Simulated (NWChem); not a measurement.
# Al2H2F4; SMILES of its parts [F][AlH][F].[F][AlH][F]

```xyz
8

Al     0.0000     1.2783     0.0000
Al     0.0000    -1.2783     0.0000
H      0.0000     0.0000     1.1739
F      1.4439     2.0686     0.0000
F     -1.4439     2.0686     0.0000
H      0.0000     0.0000    -1.1739
F      1.4439    -2.0686     0.0000
F     -1.4439    -2.0686     0.0000
```
Atoms are numbered in this order, from 1.

Results from NWChem. Medium grid unless said otherwise, to which SCAN and Minnesota functionals are sensitive. All runs use the structure optimised with B3LYP/6-31G* (spherical d).

Task: Order these by “orbital gap (eV)”, lowest first: LDA (Slater exchange, PW92)/def2-SVP; B3LYP/def2-SVP; MN15/def2-SVP; Hartree-Fock/def2-SVP; SCAN/def2-SVP.

Result: LDA (Slater exchange, PW92)/def2-SVP (6.10), SCAN/def2-SVP (7.19), B3LYP/def2-SVP (8.34), MN15/def2-SVP (10.28), Hartree-Fock/def2-SVP (15.95)
